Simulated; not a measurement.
`BB(C)C` + HI → `BB(C)I` + CH₄ at 500 K and 1 bar (ligand exchange at a B–C bond).

Program: an electronic-structure code. Geometries: PBE0-D4/def2-TZVP. ΔE: electronic, gas phase. CCSD(T)/CBS is the MP2 limit (def2-TZVPP, def2-QZVPP) plus CCSD(T) − MP2 in def2-TZVPP, frozen cores. This one scheme is used for every species. def2 core potentials past Kr. For I outer-core shells are correlated without core-valence functions, which leaves a few kJ/mol of doubt a bond. Close contacts that the SMILES don't draw, and that count in the energies: I···B 2.66 Å in `BB(C)I`.

```json
{"species": "`BB(C)C`", "CCSD(T)/CBS energy (Eh)": "-130.47941", "H − E (kJ/mol)": "298.7", "S (J/(mol·K))": "385.6"}
{"species": "HI", "CCSD(T)/CBS energy (Eh)": "-298.03592", "H − E (kJ/mol)": "28.6", "S (J/(mol·K))": "221.6"}
{"species": "`BB(C)I`", "CCSD(T)/CBS energy (Eh)": "-388.09126", "H − E (kJ/mol)": "200.4", "S (J/(mol·K))": "401.5"}
{"species": "CH₄", "CCSD(T)/CBS energy (Eh)": "-40.46206", "H − E (kJ/mol)": "135.6", "S (J/(mol·K))": "206.8"}
```

H − E and S are ideal-gas, rigid-rotor, harmonic terms from PBE0-D4/def2-TZVP, for one conformer and one mirror image of each species. 1 Eh = 2625.50 kJ/mol, R = 8.31446 J/(mol·K).

Task: By hand: ΔE, ΔH, ΔS and ΔG.

Result: ΔE = (-388.09126) + (-40.46206) − (-130.47941) − (-298.03592) = -0.03799 Eh = -99.7 kJ/mol. Δ(H − E) = 200.4 + 135.6 − 298.7 − 28.6 = 8.7, so ΔH = -91.0 kJ/mol. ΔS = 401.5 + 206.8 − 385.6 − 221.6 = 1.1 J/(mol·K). ΔG = -91.0 − 500 × (1.1)/1000 = -91.5 kJ/mol.

Task: By hand: the equilibrium constant, and the temperature at which ΔG would vanish if ΔH and ΔS stayed fixed.

Result: log₁₀ K = −ΔG/(RT ln 10) = 9.6. ΔH and −TΔS have one sign here, so there is no such temperature.

The number of gas molecules stays the same, so ΔS is small and ΔH decides. A doubt of 5 kJ/mol in ΔE shifts log₁₀ K by 0.5 here. Other conformers and mirror images would add mixing entropy, several J/(mol·K) or more a flexible species. Modes under 60 cm⁻¹, often nearly free rotors, make the harmonic entropy too high. These are equilibria of isolated gas molecules and say nothing of rates. Largest T1 diagnostic: 0.012 (customary marks: 0.02 for closed shells, 0.045 for open ones).

ΔS is within the doubt of such terms, so its sign, and with it that verdict, could turn.

Wall-clock times of runs on species here (2 to 12 atoms): PBE0-D4/def2-TZVPP single point (4 runs), 0.25 to 2.7 s each; CCSD(T)/def2-QZVPP single point (2 runs), 2.6 to 4.8 s each; PBE0-D4/def2-TZVP relaxation (4 runs), 0.85 to 50 s each; MP2/def2-QZVPP single point (2 runs), 16 to 22 s each; CCSD(T)/def2-TZVPP single point (4 runs), 0.55 s to 5.7 min each; PBE0-D4/def2-TZVP vibrational analysis (4 runs), 1.7 s to 2.4 min each. They ran on 2 threads of Arm Neoverse V2 or Intel Xeon 6975P-C (where recorded). Some hosts were shared, and the program was a development build.
